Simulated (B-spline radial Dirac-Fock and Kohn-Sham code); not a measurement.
# Form factor and incoherent scattering function of Sr⁵⁺

System: the Sr⁵⁺ ion, configuration 1s2 2s2 2p6 3s2 3p6 3d10 4s2 4p3.

Model: relativistic Hartree-Fock (Dirac-Fock) wave functions, averaged over the configuration. Program: a radial finite-basis atomic code. f₀ is the Fourier transform of the spherical electron density, S the Waller-Hartree incoherent function, and s = sin θ/λ.

| s (Å⁻¹) | f₀ | S |
| --- | --- | --- |
| 0 | 33.000 | 0.000 |
| 0.04 | 32.814 | 0.212 |
| 0.05 | 32.711 | 0.328 |
| 0.07 | 32.440 | 0.629 |
| 0.08 | 32.274 | 0.811 |
| 0.1 | 31.884 | 1.228 |
| 0.12 | 31.426 | 1.705 |
| 0.14 | 30.909 | 2.225 |
| 0.18 | 29.735 | 3.341 |
| 0.21 | 28.773 | 4.197 |
| 0.26 | 27.102 | 5.586 |
| 0.31 | 25.443 | 6.879 |
| 0.38 | 23.266 | 8.516 |
| 0.46 | 21.050 | 10.189 |
| 0.56 | 18.635 | 12.073 |
| 0.69 | 15.894 | 14.277 |
| 0.83 | 13.325 | 16.385 |
| 1.01 | 10.648 | 18.732 |
| 1.23 | 8.379 | 21.104 |
| 1.5 | 6.766 | 23.354 |
| 1.82 | 5.736 | 25.290 |
| 2.21 | 4.888 | 26.974 |
| 2.68 | 3.969 | 28.430 |

f₀ starts at the number of electrons, 33, and has fallen to half at s ≈ 0.66 Å⁻¹. The sum of ⟨r²⟩ over the electrons is 15.89 bohr².

Values without a named source are computed, but for edge energies of neutral atoms, which are taken from tables.
